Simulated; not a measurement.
B$_{2}$FH$_{3}$OSi. The species carries charge 0 and has multiplicity 1. The bonds changed during the relaxation, so this is another structure than the one it started from.

Z-matrix (Å, degrees):
```
Si
F 1 1.586
B 1 2.021 2 119.2
B 1 2.054 2 119.8 3 -54.8
O 1 1.825 2 105.3 3 39.2
H 1 1.473 2 108.5 3 149.2
H 4 1.201 1 112.9 2 -149.1
H 4 1.197 1 114.5 2 -8.4
```

Task: List the harmonic frequencies (cm⁻¹, unscaled) at PBE0-D4/def2-TZVP. (Estimate.)

Result: the program gave: 191, 227, 270, 396, 475, 616, 677, 703, 726, 793, 812, 828, 945, 1089, 1560, 2287, 2554, 2636.

Task: Is this a minimum?

Result: Yes, all 18 modes are real.

Task: Give the ideal-gas thermochemistry at 298.15 K and 1 bar (rigid rotor, harmonic oscillator; point group C1, symmetry number 1).

Result: Zero-point energy 106.4 kJ/mol; H(298) − E = 123.9 kJ/mol; entropy 311.9 J/(mol·K), of which translation 164.7, rotation 107.3, vibration 39.9; G(298) − E = 30.9 kJ/mol.

Task: Rotational constants (cm⁻¹)?

Result: 0.241, 0.1369, 0.1053.

Wall times of runs on this molecule (8 atoms): PBE0-D4/def2-TZVP relaxation, 35 s; PBE0-D4/def2-TZVP vibrational analysis, 1.7 min. They ran on 2 threads of AMD EPYC 7B13. The hosts were shared, so the times are rough. The program was a development build.
